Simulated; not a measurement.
Two structures of C₃H₉Ga, singlet, reached by relaxing down either side of one saddle point (PBE0-D4/def2-TZVP). Energies are electronic, without zero-point energy. Basis: def2-TZVPP and def2-QZVPP; cores frozen in the correlated methods. Filled d shells of the heavier atoms are correlated. The def2 sets are not built for correlating such inner shells, so the correlated values are less sure here. Extrapolation: Hartree–Fock as exp(−7.88 √X), correlation as X^−2.97. First:

```tsv
atom	x (Å)	y (Å)	z (Å)
Ga1	-0.0103	-0.0040	-0.0005
C2	1.8491	-0.3337	0.5816
C3	-1.0100	-1.4149	-0.9556
H4	-0.9195	-2.3752	-0.4411
C5	-0.8502	1.7447	0.3732
H6	2.1219	-1.3897	0.5449
H7	2.5378	0.2133	-0.0709
H8	2.0157	0.0377	1.5961
H9	-0.5841	-1.5525	-1.9550
H10	-2.0687	-1.1774	-1.0715
H11	-0.1136	2.5452	0.4657
H12	-1.5791	2.0193	-0.3923
H13	-1.3892	1.6870	1.3253
```

Second:

| atom | x (Å) | y (Å) | z (Å) |
| --- | --- | --- | --- |
| Ga1 | -1.0257 | 0.1916 | -0.5786 |
| C2 | 1.6862 | -0.7181 | 0.6789 |
| C3 | -1.2722 | -1.2906 | -1.5324 |
| H4 | 0.7648 | -1.2345 | 0.9592 |
| C5 | -0.8846 | 1.8143 | 0.4611 |
| H6 | 2.5186 | -1.4058 | 0.8253 |
| H7 | 1.6622 | -0.4328 | -0.3757 |
| H8 | 1.8261 | 0.1641 | 1.3025 |
| H9 | -0.5336 | -2.0824 | -1.5451 |
| H10 | -2.1369 | -1.4120 | -2.1734 |
| H11 | 0.0093 | 2.3753 | 0.1867 |
| H12 | -1.7579 | 2.4403 | 0.2635 |
| H13 | -0.8565 | 1.5904 | 1.5280 |

Question: Which bonds change from the first to the second?

Answer: C₃H₉Ga ([CH3][Ga]([CH3])[CH3]) → C₂H₅Ga ([CH2][Ga][CH3]) + CH₄; bonds formed: C2–H4; bonds broken: Ga1–C2, C3–H4.

Question: Give the saddle point's structure and its height above each. (To be estimated.)

Answer: By the calculation: 3.476 eV above the first and 1.389 eV above the second (CCSD(T) at an estimated basis limit (MP2 extrapolated from triple and quadruple zeta, plus CCSD(T) − MP2 in triple zeta)).
```csv
atom,x (Å),y (Å),z (Å)
Ga1,-0.4705,0.2848,-0.5074
C2,1.4088,-0.6349,0.4008
C3,-0.9014,-1.4416,-1.0636
H4,0.2285,-1.2912,0.0001
C5,-0.8307,1.9354,0.4717
H6,1.8193,-1.6426,0.5282
H7,2.1271,-0.0956,-0.2233
H8,1.3719,-0.1755,1.3910
H9,-0.1531,-1.9084,-1.7063
H10,-1.9086,-1.7895,-1.2903
H11,0.0090,2.6252,0.3725
H12,-1.7313,2.4223,0.0944
H13,-0.9691,1.7114,1.5321
```

No T1 diagnostic of these runs exceeds 0.014. The restricted Hartree–Fock reference is unstable towards an unrestricted one at one or more of these structures.

Labels in which every atom is bracketed show which atoms are joined, not bond orders.

For scale, one of the runs: CCSD(T)/def2-TZVPP, 267 basis functions, launched by `dft run in.yaml --threads 8 --pin off --events-out ev --progress --plain --max-ram 19148MiB`. Hardware: 8 CPU threads of an Intel Xeon Platinum 8488C, shared host. Wall time 89 s; peak host memory 6.9 GiB.
